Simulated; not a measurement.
Values are calculated unless marked as measured or tabulated.
Isoelectronic series with 54 electrons, each ion in its NIST ground configuration. Level of theory: scalar-relativistic Kohn-Sham, SCAN, spin-polarised, spherical densities, finite nucleus; open shells are filled with parallel spins first (spin-orbit coupling, left out, can overturn this in heavy ions); meta-GGA in the generalised Kohn-Sham scheme; Fermi nuclear charge, rms radius of each element as measured or else 0.836 A^(1/3) + 0.57 fm (a radial shooting solver on a logarithmic mesh with Libxc functionals). Total energies (hartree) and orbital eigenvalues (eV):

| ion | configuration | E (hartree) | 4d | 4p | 4s |
|---|---|---|---|---|---|
| Xe | [Xe] | -7448.49466 | -60.5212 | -144.6984 | -202.3538 |
| Ba2+ | [Xe] | -8136.2085 | -103.6068 | -197.4058 | -261.9115 |
| Ce4+ | [Xe] | -8858.9365 | -155.9737 | -259.7308 | -331.6402 |
| Nd6+ | [Kr] 4d10 4f2 5s2 5p4 | -9616.6830 | -203.3441 | -316.2195 | -395.4115 |
| Er14+ | [Kr] 4d10 4f7 5s1 | -13023.9071 | -462.8572 | -618.1181 | -733.5251 |
| Yb16+ | [Kr] 4d10 4f8 | -13971.3139 | -543.4371 | -710.7315 | -837.2106 |
| Hf18+ | [Kr] 4d10 4f8 | -14958.6907 | -641.1079 | -821.3950 | -960.4756 |
| W20+ | [Kr] 4d10 4f8 | -15985.9646 | -746.2142 | -940.0610 | -1092.894 |
| Os22+ | [Kr] 4d10 4f8 | -17053.8266 | -858.6646 | -1066.665 | -1234.509 |
| Pt24+ | [Kr] 4d10 4f8 | -18163.1168 | -978.3988 | -1201.180 | -1385.420 |
| Hg26+ | [Kr] 4d10 4f8 | -19314.6276 | -1105.378 | -1343.605 | -1545.758 |
| Pb28+ | [Kr] 4d10 4f8 | -20509.3012 | -1239.578 | -1493.956 | -1715.697 |
| Po30+ | [Kr] 4d10 4f8 | -21748.0741 | -1380.983 | -1652.265 | -1895.430 |
| Rn32+ | [Kr] 4d10 4f8 | -23031.8799 | -1529.589 | -1818.573 | -2085.172 |
| Ra34+ | [Kr] 4d10 4f8 | -24362.2637 | -1685.393 | -1992.930 | -2285.226 |
| Th36+ | [Kr] 4d10 4f8 | -25740.1521 | -1848.401 | -2175.395 | -2495.842 |
| U38+ | [Kr] 4d10 4f8 | -27166.9398 | -2018.621 | -2366.033 | -2717.345 |
| Pu40+ | [Kr] 4d10 4f8 | -28644.2943 | -2196.063 | -2564.914 | -2950.115 |
| Cm42+ | [Kr] 4d10 4f8 | -30174.4403 | -2380.739 | -2772.112 | -3194.629 |
| Cf44+ | [Kr] 4d10 4f8 | -31757.8556 | -2572.670 | -2987.713 | -3451.151 |
| Fm46+ | [Kr] 4d10 4f8 | -33396.9041 | -2771.872 | -3211.804 | -3720.217 |

Time and hardware: 21 timed runs behind this took 0.2 to 0.33 s of wall time each (median 0.21 s), on one thread (processor not recorded).
